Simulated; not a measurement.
Born–Oppenheimer molecular dynamics of CH$_{6}$AlFSi$_{2}$ (11 atoms, charge 0, multiplicity 1). It starts from a relaxed structure.

Level of theory: RKS PBE/STO-3G.

* ensemble: NVT, Langevin thermostat
* time step: 2.5 fs
* steps asked: 40
* set temperature: 1000 K
* friction: 0.01 /fs
* seed: 161952

Frames 2.5 fs apart, positions in Å.

Velocities at 50 fs (Å/ps):

```
F 3.44 -5.72 5.17
Al 3.41 -4.85 1.95
Si -3.10 0.30 -5.83
C 4.48 1.85 -1.40
Si -6.18 0.69 10.85
H 6.96 -15.29 -5.82
H -5.09 -40.34 16.68
H -20.33 23.33 -33.13
H -16.77 -24.42 -0.53
H -28.84 28.81 -60.11
H -15.89 9.10 -40.34
```

```xyz
11
Properties=species:S:1:pos:R:3 time_fs=50 energy_less_start_eV=1.203 T=760
F 2.329 -2.395 0.992
Al 1.222 -1.409 0.386
Si 0.353 0.581 1.290
C -0.733 0.754 -0.407
Si -0.253 -0.789 -1.290
H -0.045 0.698 2.650
H 1.142 1.770 1.423
H -1.726 0.802 -0.043
H -0.496 1.781 -1.040
H 0.127 -0.403 -2.661
H -1.452 -1.463 -1.714
11
Properties=species:S:1:pos:R:3 time_fs=52.5 energy_less_start_eV=1.488 T=577
F 2.338 -2.410 1.007
Al 1.230 -1.419 0.391
Si 0.345 0.581 1.274
C -0.713 0.769 -0.411
Si -0.271 -0.791 -1.267
H -0.072 0.660 2.671
H 1.149 1.685 1.450
H -1.837 0.861 -0.127
H -0.548 1.635 -0.960
H 0.075 -0.322 -2.792
H -1.510 -1.459 -1.807
11
Properties=species:S:1:pos:R:3 time_fs=55 energy_less_start_eV=1.247 T=756
F 2.348 -2.431 1.025
Al 1.235 -1.425 0.397
Si 0.336 0.577 1.255
C -0.709 0.779 -0.396
Si -0.291 -0.796 -1.262
H -0.177 0.607 2.711
H 1.264 1.716 1.439
H -1.847 0.879 -0.237
H -0.529 1.656 -0.939
H 0.035 -0.274 -2.750
H -1.536 -1.447 -1.832
11
Properties=species:S:1:pos:R:3 time_fs=57.5 energy_less_start_eV=1.189 T=823
F 2.358 -2.457 1.044
Al 1.236 -1.426 0.400
Si 0.330 0.573 1.237
C -0.725 0.791 -0.365
Si -0.309 -0.801 -1.272
H -0.292 0.530 2.670
H 1.387 1.733 1.390
H -1.778 0.857 -0.332
H -0.436 1.809 -0.984
H 0.031 -0.273 -2.563
H -1.522 -1.427 -1.790
11
Properties=species:S:1:pos:R:3 time_fs=60 energy_less_start_eV=1.135 T=825
F 2.368 -2.477 1.063
Al 1.234 -1.423 0.405
Si 0.330 0.572 1.224
C -0.733 0.819 -0.341
Si -0.327 -0.804 -1.286
H -0.370 0.454 2.533
H 1.411 1.667 1.314
H -1.843 0.860 -0.372
H -0.366 1.777 -0.932
H 0.110 -0.267 -2.412
H -1.517 -1.439 -1.717
11
Properties=species:S:1:pos:R:3 time_fs=62.5 energy_less_start_eV=1.144 T=831
F 2.374 -2.492 1.079
Al 1.227 -1.422 0.410
Si 0.336 0.571 1.215
C -0.737 0.852 -0.324
Si -0.344 -0.810 -1.292
H -0.431 0.403 2.378
H 1.342 1.575 1.222
H -1.894 0.888 -0.343
H -0.335 1.621 -0.829
H 0.307 -0.184 -2.506
H -1.566 -1.520 -1.646
11
Properties=species:S:1:pos:R:3 time_fs=65 energy_less_start_eV=1.556 T=504
F 2.375 -2.504 1.091
Al 1.219 -1.423 0.418
Si 0.347 0.567 1.205
C -0.759 0.857 -0.299
Si -0.356 -0.813 -1.298
H -0.543 0.374 2.316
H 1.300 1.570 1.148
H -1.826 0.935 -0.268
H -0.202 1.689 -0.890
H 0.466 -0.165 -2.590
H -1.624 -1.617 -1.605
11
Properties=species:S:1:pos:R:3 time_fs=67.5 energy_less_start_eV=1.500 T=504
F 2.370 -2.512 1.098
Al 1.215 -1.424 0.430
Si 0.356 0.555 1.195
C -0.765 0.855 -0.287
Si -0.364 -0.812 -1.308
H -0.658 0.384 2.315
H 1.309 1.668 1.107
H -1.818 1.029 -0.182
H -0.180 1.675 -0.904
H 0.494 -0.238 -2.568
H -1.620 -1.655 -1.571
11
Properties=species:S:1:pos:R:3 time_fs=70 energy_less_start_eV=1.198 T=749
F 2.361 -2.520 1.103
Al 1.215 -1.428 0.443
Si 0.365 0.540 1.189
C -0.752 0.847 -0.292
Si -0.370 -0.812 -1.318
H -0.697 0.447 2.294
H 1.287 1.773 1.112
H -1.868 1.161 -0.083
H -0.283 1.596 -0.877
H 0.385 -0.399 -2.457
H -1.544 -1.634 -1.548
11
Properties=species:S:1:pos:R:3 time_fs=72.5 energy_less_start_eV=1.479 T=743
F 2.350 -2.530 1.106
Al 1.221 -1.437 0.451
Si 0.372 0.525 1.189
C -0.750 0.824 -0.303
Si -0.374 -0.815 -1.323
H -0.661 0.554 2.245
H 1.202 1.814 1.164
H -1.780 1.243 -0.011
H -0.345 1.629 -0.958
H 0.272 -0.578 -2.414
H -1.474 -1.618 -1.573
11
Properties=species:S:1:pos:R:3 time_fs=75 energy_less_start_eV=1.151 T=817
F 2.333 -2.536 1.111
Al 1.230 -1.448 0.453
Si 0.377 0.516 1.188
C -0.751 0.805 -0.318
Si -0.380 -0.819 -1.312
H -0.589 0.654 2.222
H 1.068 1.778 1.261
H -1.637 1.230 0.024
H -0.405 1.641 -1.029
H 0.324 -0.687 -2.662
H -1.484 -1.670 -1.648
11
Properties=species:S:1:pos:R:3 time_fs=77.5 energy_less_start_eV=1.642 T=521
F 2.312 -2.537 1.115
Al 1.237 -1.455 0.452
Si 0.380 0.508 1.184
C -0.738 0.785 -0.338
Si -0.385 -0.826 -1.299
H -0.541 0.716 2.280
H 0.961 1.760 1.381
H -1.690 1.196 0.105
H -0.462 1.584 -1.021
H 0.349 -0.762 -2.829
H -1.516 -1.743 -1.724
```

Of the whole run (100 fs, mean temperature of the second half 740 K): The mean temperature of the second half is 26 % below the set value. A step of 2.5 fs is long for free X–H stretches (periods near 10 fs) and can bias their spread and the temperature. A run of 0.1 ps of so small a system gives no equilibrium averages. Limits of this set-up: minimal basis.

Run time: 62 s on 1 thread of Arm Neoverse V2, on a shared host, peak memory 0.084 GiB.
